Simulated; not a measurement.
Computed with an electronic-structure code on PBE0-D4/def2-TZVP structures; ΔE is electronic, products minus reactants. CBS: MP2 limit from def2 TZ/QZ plus the TZ coupled-cluster correction, frozen cores. This one scheme is used for every species. DFT in def2-TZVPP. B3LYP here is the variant with VWN-RPA as its local correlation; programs differ in this. HSE06 is defined as in plane-wave codes. Each species was taken in one conformer, which may not be the lowest. Close contacts that the SMILES don't draw, and that count in the energies: H···Al 2.01 Å in `[AlH2][S][AlH][SiH3]`.

Consider the ligand exchange at the Al–N bond: `C=[N][AlH][SiH3]` + `[AlH2][SH]` → `[AlH2][S][AlH][SiH3]` + `C=N`.

`C=[N][AlH][SiH3]`:

```xyz
10

C    -2.476   -0.129   -0.494
N    -1.260    0.003   -0.712
Al    0.461    0.178   -0.969
Si    1.869    0.004    1.023
H    -2.978   -1.108   -0.525
H    -3.130    0.724   -0.259
H     0.936    0.431   -2.458
H     2.857   -1.107    0.897
H     2.655    1.252    1.246
H     1.065   -0.247    2.252
```

`[AlH2][SH]`:

Cartesian coordinates in Å:
```
Al 0.640 0.105 0.058
S -1.481 0.600 0.164
H 1.652 1.236 0.492
H 1.063 -1.335 -0.438
H -1.875 -0.607 -0.276
```

`[AlH2][S][AlH][SiH3]`:

Cartesian coordinates in Å:
```
Al -0.704 1.512 -0.466
S -2.402 0.124 -0.026
Al -1.020 -1.250 0.885
Si 1.203 -0.720 -0.027
H 0.070 2.061 0.809
H -0.701 2.247 -1.865
H -1.393 -2.458 1.830
H 2.298 -0.191 0.824
H 0.891 0.421 -1.007
H 1.758 -1.745 -0.957
```

`C=N`:

Cartesian coordinates in Å:
```
C -0.102 -0.247 0.284
N 0.149 0.034 -0.919
H -0.062 0.465 1.116
H -0.384 -1.271 0.537
H 0.398 1.019 -1.019
```

```tsv
level	ΔE (kJ/mol)	difference from CCSD(T)/CBS
LDA (SPW92)	-51.7	-0.9
PBE-D4	-50.9	-0.1
BLYP-D4	-27.9	22.9
r2SCAN-D4	-47.8	3.0
PBE0-D4	-55.8	-5.0
B3LYP-D4	-33.6	17.2
r2SCANh-D4	-49.6	1.2
HSE06-D4	-55.8	-5.0
BHLYP-D4	-39.5	11.3
CAM-B3LYP-D4	-30.0	20.8
ωB97X-V	-44.9	5.9
B2PLYP	-31.9	18.9
PBE-QIDH	-54.5	-3.7
PBE	-44.1	6.7
revPBE	-38.7	12.1
BLYP	-14.1	36.7
r2SCAN	-46.6	4.2
PBE0	-49.9	0.9
B3LYP	-22.2	28.6
r2SCANh	-48.1	2.7
r2SCAN0	-50.2	0.6
HSE06	-50.0	0.8
BHLYP	-26.8	24.0
CAM-B3LYP	-23.6	27.2
LC-ωPBE	-48.6	2.2
RPA@PBE/def2-TZVPP	-43.0	7.8
HF/def2-SVP	-15.2	35.6
MP2/def2-SVP	-37.9	12.9
CCSD/def2-SVP	-33.8	17.0
CCSD(T)/def2-SVP	-36.6	14.2
HF/def2-TZVPP	-20.4	30.4
MP2/def2-TZVPP	-48.6	2.2
SCS-MP2/def2-TZVPP	-41.2	9.6
CCSD/def2-TZVPP	-41.7	9.1
CCSD(T)/def2-TZVPP	-46.6	4.2
HF/def2-QZVPP	-19.7	31.1
MP2/def2-QZVPP	-50.8	0.0
SCS-MP2/def2-QZVPP	-43.2	7.6
HF/CBS(def2)	-19.6	31.2
CCSD/CBS(def2)	-45.8	5.0
CCSD(T)/CBS	-50.8	0
```

Largest T1 diagnostic among the species: 0.015.

The D4 term adds −11.4 kJ/mol with B3LYP and −5.9 kJ/mol with PBE0; it sums over pairs of atoms, weighted by their polarisabilities, and B3LYP, whose exchange is more repulsive, gets the larger term. From BLYP to BHLYP (50 % exact exchange), in def2-TZVPP and without D4, ΔE moves by −12.6 kJ/mol. Leaving LDA and LC-ωPBE aside and taking each functional with its dispersion term where it has one, the values spread over 27.9 kJ/mol, from HSE06-D4 to BLYP-D4. LDA lies −7.6 kJ/mol from PBE without D4.

CCSD(T)/CBS has its own doubt, a few kJ/mol and more with outer-core shells, so smaller differences from it don't rank the levels.

Wall-clock times of runs on species here (5 to 10 atoms): BLYP-D4/def2-TZVPP single point (4 runs), 0.9 to 6 s each; PBE-D4/def2-TZVPP single point (4 runs), 1.2 to 6 s each; CAM-B3LYP-D4/def2-TZVPP single point (4 runs), 1.2 to 9 s each; LC-wPBE/def2-TZVPP single point (2 runs), 2.7 to 6 s each; MP2/def2-QZVPP single point (2 runs), 20 to 48 s each; PBE0-D4/def2-TZVP vibrational analysis (4 runs), 11 s to 4.4 min each. They ran on 2 threads of Arm Neoverse V1 or Intel Xeon 6975P-C (where recorded). Some hosts were shared, and the program was a development build.
